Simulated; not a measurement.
Program: an electronic-structure code.

Input:

```yaml
crystal:
  periodic: [false, false, false]
  atoms:
    - { symbol: Ta, position_ang: [-0.556333, -0.121197, 0.023773] }
    - { symbol: F, position_ang: [1.282269, 0.215476, -0.320308] }
    - { symbol: O, position_ang: [-0.5155, 0.988715, 1.525085] }
    - { symbol: H, position_ang: [-1.001934, 1.36135, 2.243141] }
    - { symbol: O, position_ang: [-1.032592, 0.578311, -1.641079] }
    - { symbol: H, position_ang: [-1.73469, 0.780056, -2.238959] }
    - { symbol: Cl, position_ang: [-2.903553, -0.552235, 0.462652] }
    - { symbol: O, position_ang: [-0.224251, -1.95065, 0.206872] }
    - { symbol: H, position_ang: [-0.598445, -2.800278, 0.378641] }
    - { symbol: Br, position_ang: [4.588894, 1.290604, -0.995438] }
    - { symbol: H, position_ang: [3.281436, 0.828849, -0.724279] }
basis:
  gaussian: { orbitals: def2-SVP }
hamiltonian:
  xc: hf
neb:
  order_check: false
  images: 9
  f_tol: 0.05
  max_iterations: 8
  final_atoms:
    - { symbol: Ta, position_ang: [-0.5168555, 0.09385725, -0.0734197] }
    - { symbol: F, position_ang: [1.84972625, -0.57372881, -0.41834021] }
    - { symbol: O, position_ang: [0.09536286, 0.31113119, 1.70456238] }
    - { symbol: H, position_ang: [0.57000817, 0.91277977, 2.25458516] }
    - { symbol: O, position_ang: [-0.52221459, 0.09903891, -1.95100858] }
    - { symbol: H, position_ang: [-0.27150898, 0.54929728, -2.74110617] }
    - { symbol: Cl, position_ang: [-2.6879329, 0.82688442, 0.25673771] }
    - { symbol: O, position_ang: [-0.66516643, -1.76059092, 0.10004273] }
    - { symbol: H, position_ang: [-0.47660399, -2.40715495, 0.76356299] }
    - { symbol: Br, position_ang: [0.91375777, 2.35233032, -0.42903672] }
    - { symbol: H, position_ang: [2.29672835, 0.21515654, -0.54647859] }
  initial_path:
    images:
      - { positions_ang: [[-0.556333, -0.121197, 0.023773], [1.282269, 0.215476, -0.320308], [-0.5155, 0.988715, 1.525085], [-1.001934, 1.36135, 2.243141], [-1.032592, 0.578311, -1.641079], [-1.73469, 0.780056, -2.238959], [-2.903553, -0.552235, 0.462652], [-0.224251, -1.95065, 0.206872], [-0.598445, -2.800278, 0.378641], [4.588894, 1.290604, -0.995438], [3.281436, 0.828849, -0.724279]] }
      - { positions_ang: [[-0.44690986, -0.09474154, 0.01907782], [1.47810139, 0.1436635, -0.22888515], [-0.43641431, 0.8227747, 1.62243213], [-0.89319135, 0.94671222, 2.27366298], [-0.8057462, 0.43527821, -1.7151085], [-1.50027933, 0.45905176, -2.25831702], [-2.53989837, 0.00284677, 0.32578399], [-0.40758338, -1.89271346, 0.17767699], [-0.8444186, -2.5555052, 0.46212607], [3.90440611, 1.49919181, -1.07388884], [3.0772349, 0.85244222, -0.68445946]] }
      - { positions_ang: [[-0.33748671, -0.06828608, 0.01438263], [1.67393379, 0.071851, -0.1374623], [-0.35732862, 0.65683441, 1.71977926], [-0.78444871, 0.53207444, 2.30418496], [-0.5789004, 0.29224542, -1.789138], [-1.26586867, 0.13804752, -2.27767505], [-2.17624374, 0.55792854, 0.18891599], [-0.59091576, -1.83477692, 0.14848199], [-1.09039219, -2.31073239, 0.54561114], [3.21991821, 1.70777963, -1.15233969], [2.8730338, 0.87603544, -0.64463992]] }
      - { positions_ang: [[-0.22806357, -0.04183063, 0.00968745], [1.86976618, 3.85e-05, -0.04603946], [-0.27824293, 0.49089411, 1.81712639], [-0.67570606, 0.11743666, 2.33470693], [-0.35205461, 0.14921263, -1.8631675], [-1.031458, -0.18295672, -2.29703307], [-1.81258911, 1.11301032, 0.05204798], [-0.77424814, -1.77684038, 0.11928698], [-1.33636579, -2.06595959, 0.6290962], [2.53543032, 1.91636744, -1.23079053], [2.6688327, 0.89962865, -0.60482038]] }
      - { positions_ang: [[-0.11864042, -0.01537517, 0.00499226], [2.06559857, -0.071774, 0.04538339], [-0.19915723, 0.32495382, 1.91447352], [-0.56696342, -0.29720112, 2.36522891], [-0.12520881, 0.00617985, -1.937197], [-0.79704733, -0.50396096, -2.31639109], [-1.44893448, 1.66809209, -0.08482003], [-0.95758052, -1.71890384, 0.09009198], [-1.58233938, -1.82118678, 0.71258127], [1.85094243, 2.12495525, -1.30924138], [2.46463159, 0.92322187, -0.56500084]] }
      - { positions_ang: [[-0.00921728, 0.01108029, 0.00029708], [2.26143096, -0.14358651, 0.13680624], [-0.12007154, 0.15901352, 2.01182065], [-0.45822077, -0.7118389, 2.39575089], [0.10163699, -0.13685294, -2.0112265], [-0.56263667, -0.8249652, -2.33574912], [-1.08527985, 2.22317386, -0.22168803], [-1.1409129, -1.6609673, 0.06089697], [-1.82831298, -1.57641398, 0.79606634], [1.16645454, 2.33354307, -1.38769222], [2.26043049, 0.94681509, -0.5251813]] }
      - { positions_ang: [[-0.11074492, 0.02763568, -0.01444628], [2.17909002, -0.22961497, 0.02577695], [-0.07698466, 0.18943705, 1.950369], [-0.25257498, -0.38691516, 2.36751774], [-0.02313333, -0.08967457, -1.99918292], [-0.50441113, -0.5501127, -2.41682053], [-1.40581046, 1.94391597, -0.12600288], [-1.04576361, -1.68089203, 0.06872612], [-1.55797118, -1.74256217, 0.78956567], [1.11591518, 2.33730052, -1.19596112], [2.26769006, 0.80048338, -0.52944075]] }
      - { positions_ang: [[-0.21227257, 0.04419107, -0.02918963], [2.09674908, -0.31564343, -0.08525234], [-0.03389778, 0.21986059, 1.88891734], [-0.04692919, -0.06199143, 2.3392846], [-0.14790364, -0.0424962, -1.98713933], [-0.44618559, -0.27526021, -2.49789194], [-1.72634107, 1.66465808, -0.03031774], [-0.95061431, -1.70081675, 0.07655527], [-1.28762938, -1.90871037, 0.783065], [1.06537583, 2.34105797, -1.00423002], [2.27494964, 0.65415167, -0.53370021]] }
      - { positions_ang: [[-0.31380021, 0.06074646, -0.04393299], [2.01440814, -0.40167189, -0.19628163], [0.0091891, 0.25028412, 1.82746569], [0.1587166, 0.2629323, 2.31105145], [-0.27267396, 0.00468217, -1.97509575], [-0.38796006, -0.00040771, -2.57896335], [-2.04687168, 1.3854002, 0.06536741], [-0.85546502, -1.72074147, 0.08438443], [-1.01728759, -2.07485856, 0.77656433], [1.01483648, 2.34481542, -0.81249892], [2.28220921, 0.50781996, -0.53795967]] }
      - { positions_ang: [[-0.41532786, 0.07730185, -0.05867634], [1.9320672, -0.48770035, -0.30731092], [0.05227598, 0.28070766, 1.76601403], [0.36436238, 0.58785604, 2.2828183], [-0.39744428, 0.05186054, -1.96305216], [-0.32973452, 0.27444479, -2.66003476], [-2.36740229, 1.10614231, 0.16105256], [-0.76031572, -1.74066619, 0.09221358], [-0.74694579, -2.24100676, 0.77006366], [0.96429712, 2.34857287, -0.62076782], [2.28946878, 0.36148825, -0.54221913]] }
      - { positions_ang: [[-0.5168555, 0.09385725, -0.0734197], [1.84972625, -0.57372881, -0.41834021], [0.09536286, 0.31113119, 1.70456238], [0.57000817, 0.91277977, 2.25458516], [-0.52221459, 0.09903891, -1.95100858], [-0.27150898, 0.54929728, -2.74110617], [-2.6879329, 0.82688442, 0.25673771], [-0.66516643, -1.76059092, 0.10004273], [-0.47660399, -2.40715495, 0.76356299], [0.91375777, 2.35233032, -0.42903672], [2.29672835, 0.21515654, -0.54647859]] }
  n_images: 5
```

Run as:

```bash
$ dft run input.yaml --threads 4 --pin off --max-ram 5120MiB --backend cpu --events-out ev --progress --plain --runs-dir out
```

What happens when this is run?

The input was rejected before any iteration.

```
Error: YAML parse error: error: line 49 column 3: unknown field `n_images`, expected one of images, spring, climbing, order_check, relax_end_points, f_tol, exx_force_gate, max_iterations, max_displacement, density_extrapolation, optimiser, initial_path, freeze_fraction, magnetization_jump, magnetization_bend, levels_near_fermi, parallel_images, constraints, final_atoms
  --> <input>:49:3
   |
47 |       - { positions_ang: [[-0.41532786, 0.07730185, -0.05867634], […
48 |       - { positions_ang: [[-0.5168555, 0.09385725, -0.0734197], [1.…
49 |   n_images: 5
   |   ^ unknown field `n_images`, expected one of images, spring, climbing, order_check, relax_end_points, f_tol, exx_force_gate, max_iterations, max_displacement, density_extrapolation, optimiser, initial_path, freeze_fraction, magnetization_jump, magnetization_bend, levels_near_fermi, parallel_images, constraints, final_atoms
```

Run time: the run behind this (11 atoms in its input) lasted 0.02 s of wall time on 4 threads of Arm Neoverse V2. The host was shared, and the program was a development build.
